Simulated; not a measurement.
A set of 12 reactions (group exchange), with CCSD(T)/CBS values in kJ/mol:

```csv
reaction,ΔE
`CB(F)C(O)S` + `CC` → `CB(C)F` + `CC(O)S`,-16.9
`O=CC(O)F` + `O[SiH3]` → `O=CC(O)[SiH2]O` + H–F,-62.9
`[CH3][In]([F])[O][SiH3]` + `N[SiH2]BF` → `N[SiH]([SiH3])BF` + `[CH3][In]([OH])[F]`,104.0
`CNBOCF` + `CCCCO` → `OBOCF` + `CCCCNC`,-37.9
`[F][Sn]([F])([F])[GeH3]` + `COCS` → `C[O][Sn]([F])([F])[GeH3]` + `FCS`,47.4
`C[Si](N)(O)[SiH3]` + `COCN` → `NCOC[SiH3]` + `C[SiH](N)O`,13.3
`BS[SiH2]BC` + `OC(F)CF` → `B[C@@H](F)[C@H](O)F` + `CB[SiH2]S`,101.5
`CC(C)CC(C)C` + `CB(F)F` → `CCB(F)F` + `CCCC(C)C`,17.2
`[OH][Al]([SiH3])[Cl]` + CH₄ → `[CH3][Al]([SiH3])[Cl]` + H₂O,144.3
`CS[C]1(F)[NH][AlH]1` + `C=CCS` → `C=CC(C)S` + `F[C]1(S)[NH][AlH]1`,-12.2
`N=C[SiH2][SeH]` + `[AlH2][NH][SiH3]` → `[SiH3][NH][AlH][SeH]` + `N=C[SiH3]`,-60.1
`C[SiH](F)Cl` + `BCC(F)Cl` → `BC[SiH](C)F` + `FC(Cl)Cl`,135.4
```

Program: an electronic-structure code. Geometries: PBE0-D4/def2-TZVP. ΔE: electronic, gas phase. CCSD(T)/CBS is the MP2 limit (def2-TZVPP, def2-QZVPP) plus CCSD(T) − MP2 in def2-TZVPP, frozen cores. This one scheme is used for every species. DFT in def2-TZVPP. B3LYP here is the variant with VWN-RPA as its local correlation; programs differ in this. Elements past krypton have def2 core potentials. For Ge, In, Se, Sn outer-core shells are correlated without core-valence functions, which leaves a few kJ/mol of doubt a bond. Scalar relativity is left out up to krypton. One conformer a species, not always the lowest. Close contacts that the SMILES don't draw, and that count in the energies: S···B 2.43 Å in `CB(F)C(O)S`.

Give the mean, mean absolute and largest difference (level minus CCSD(T)/CBS, kJ/mol) for: r2SCAN-D4, B3LYP-D4, B2PLYP, r2SCAN, PBE0, B3LYP, HF/def2-TZVPP, MP2/def2-TZVPP, CCSD/def2-TZVPP, CCSD(T)/def2-TZVPP, SCS-MP2/def2-QZVPP, HF/CBS(def2), MP2/CBS(def2), CCSD/CBS(def2). (Best estimate.)

The calculation gave: 
```
             level  mean  mean absolute  largest
         r2SCAN-D4   1.6            4.7    -12.0
          B3LYP-D4   1.8            4.2      9.8
            B2PLYP   2.5            3.4     13.9
            r2SCAN   1.8            4.9    -11.4
              PBE0   0.3            6.0    -19.7
             B3LYP   2.8            5.5     21.6
     HF/def2-TZVPP   5.8           13.9     40.5
    MP2/def2-TZVPP   0.7            3.3      7.4
   CCSD/def2-TZVPP   0.8            3.3     11.6
CCSD(T)/def2-TZVPP   0.7            1.9      7.9
SCS-MP2/def2-QZVPP   1.8            3.5     13.9
      HF/CBS(def2)   6.1           14.0     39.7
     MP2/CBS(def2)   0.0            3.7    -11.7
    CCSD/CBS(def2)   0.1            2.3      4.9
```

The largest T1 diagnostic in the set is 0.016, for `[CH3][In]([OH])[F]` (customary mark 0.02).

CCSD(T)/CBS is a level of theory with its own doubt, and the functionals carry their triple-zeta basis error, so these figures describe this set and don't rank the functionals.

Wall times of runs on species here (2 to 23 atoms): PBE0-D4/def2-TZVPP single point (48 runs), 0.15 to 12 s each on 2 to 4 threads, plus one NVIDIA H100 GPU for 5 of the runs; B3LYP-D4/def2-TZVPP single point (48 runs), 0.25 to 17 s each on 2 to 4 threads, plus one NVIDIA H100 GPU for 5 of the runs; CCSD(T)/def2-QZVPP single point (6 runs), 0.75 s to 4.8 min each on 2 threads, plus one NVIDIA H100 GPU for 2 of the runs; MP2/def2-QZVPP single point (42 runs), 4.1 to 50 s each on 2 to 4 threads, plus one NVIDIA H100 GPU for 6 of the runs; CCSD(T)/def2-TZVPP single point (48 runs), 0.25 s to 16 min each on 2 to 4 threads, plus one NVIDIA H100 GPU for 8 of the runs; PBE0-D4/def2-TZVP vibrational analysis (30 runs), 0.8 s to 5.2 min each on 2 to 4 threads, plus one NVIDIA H100 GPU for 2 of the runs. They ran on various AMD EPYC, Arm Neoverse and Intel Xeon processors (where recorded). Some hosts and some GPUs were shared, and the program was a development build.
